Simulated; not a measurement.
Exchange energies: the exact (Fock) value of the Kohn-Sham orbitals and density-functional approximations, as 100 (|E| - |E exact|)/|E exact|, negative where the magnitude is too small. Species: Cn [Rn] 5f14 6d10 7s2; Ac2+ [Rn] 7s1; Mo [Kr] 4d5 5s1; Sn4+ [Kr] 4d10. All-electron calculation, non-relativistic Kohn-Sham, exchange-only B88, spin-polarised, spherical densities, point nucleus. Program: a radial shooting solver on a logarithmic mesh with Libxc functionals. Every spin shell is full or empty, so the densities are truly spherical. Functionals are evaluated on that one density, not self-consistently.

| functional | Cn | Ac2+ | Mo | Sn4+ |
|---|---|---|---|---|
| exact (hartree) | -595.205 | -408.037 | -119.752 | -157.760 |
| LDA | -3.28 | -3.67 | -5.17 | -4.92 |
| B88 | +0.02 | +0.02 | +0.08 | -0.02 |
| revPBE | -0.29 | -0.30 | -0.22 | -0.33 |
| RPBE | -0.26 | -0.27 | -0.16 | -0.27 |
| PW91 | +0.01 | 0.00 | +0.04 | -0.06 |
| PW86 | -0.52 | -0.46 | -0.04 | -0.25 |
| OPTX | +2.25 | +1.96 | +1.08 | +1.22 |
| B86b | -0.05 | -0.05 | +0.07 | -0.06 |
| SCAN | -0.06 | 0.00 | +0.25 | +0.14 |
| Tao-Mo | -0.84 | -0.87 | -0.71 | -0.84 |

Cost: 4 timed runs behind this took 0.28 to 0.53 s of wall time each, on one thread of Arm Neoverse N1. The hosts were shared, so the times are rough.
